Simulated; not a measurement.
Values are calculated unless marked as measured or tabulated.
These are the eigenvalues of the occupied orbitals of an atom or ion with whole-number occupations (eV). Level of theory: Dirac Kohn-Sham, LDA (Slater exchange, Perdew-Wang correlation), spin-unpolarised, spherical densities, finite nucleus; Fermi nuclear charge, rms radius of each element as measured or else 0.836 A^(1/3) + 0.57 fm (a radial shooting solver on a logarithmic mesh with Libxc functionals).

1s1/2: -120935.7
2s1/2: -24542.30
2p1/2: -23784.99
2p3/2: -19750.59
3s1/2: -7890.187
3p1/2: -7545.424
3p3/2: -6597.069
3d3/2: -6050.138
3d5/2: -5858.155
4s1/2: -3467.934
4p1/2: -3313.033
4p3/2: -3014.635
4d3/2: -2772.385
4d5/2: -2712.647

Which element is it, and in what charge state? The configuration may be excited. Open shells, if any, fill j = l - 1/2 first.

Answer. Z = 93, neptunium, charge +48: Np48+ in [Kr] 4d9. The list shows which subshells hold electrons but not how many an open one holds; the 1s level, -4444.3 hartree, gives Z - s = 94.3 by -(Z - s)^2/2, which with screening and relativity narrows Z to a few neighbours, and the depths of the outer levels then fix element, charge and occupations together.

Timing: the calculation behind this took 0.15 s of wall time on one thread (processor not recorded).
